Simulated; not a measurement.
Question: Charge is removed step by step from the 5p down level of Tl+, starting from [Kr] 4d10 4f14 5s2 5p(up 3, down 3) 5d10 6s2. Level of theory: scalar-relativistic Kohn-Sham, SCAN, spin-polarised, spherical densities, finite nucleus; meta-GGA in the generalised Kohn-Sham scheme; Fermi nuclear charge, rms radius 5.4759 fm (a radial shooting solver on a logarithmic mesh with Libxc functionals). At the starting occupation the eigenvalue is -85.345 eV. Estimate the energy to remove one whole electron from this level, the eigenvalue at the end, and how far E(n) bends from a straight line.

Answer: Delta-SCF 92.336 eV; final eigenvalue -99.607 eV; the deviation from the straight line is -1.781 eV at 0.5 electron removed, the largest on the grid computed. Slater's transition state (half an electron removed) gives 92.424 eV. Integrating minus the eigenvalue over the occupation (Janak's theorem) gives 92.438 eV. In this scalar-relativistic scheme the density is built from large components alone, so the theorem holds only approximately. The mean slope of the eigenvalue, de/dn, is 14.3 eV per electron.

Cost: 11 timed runs behind this took 0.27 to 0.28 s of wall time each (median 0.27 s), on one thread (processor not recorded).
